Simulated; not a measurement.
Species: SiH$_{3}$Br, charge 0, singlet. SiH3Br (bromosilane, SMILES [SiH3]Br).
B3LYP-D3(BJ)/def2-TZVP minimum from the program:
```xyz
5

Si    -1.4774     0.0253     0.0221
Br     0.7574    -0.0130    -0.0113
H     -1.9222     1.4023    -0.2662
H     -1.9286    -0.3959     1.3623
H     -1.9729    -0.9067    -1.0090
```

Total energies in def2-TZVPP, 14 correlated electrons, 19 frozen orbitals. Radicals and triplets start from unrestricted determinants; spin-orbit coupling is neglected. Cores are frozen in correlated methods (noble-gas shells, and filled d and f shells in the p block). No relativity. Spin-orbit terms, left out, reach several kcal/mol for Br and I, and more for heavier atoms.

```csv
method,program,energy (Eh),minus CCSDT(Q) (mEh)
HF,unnamed code,-2863.14960,340.76
MP2,unnamed code,-2863.44123,49.13
CCSD,unnamed code,-2863.47759,12.77
CCSD(T),unnamed code,-2863.48893,1.43
CCSDT(Q),unnamed code,-2863.49036,0.00
```

Rough core times of the program's runs on a shared machine: CCSD(T) under 20 s, CCSDT(Q) 20 min.
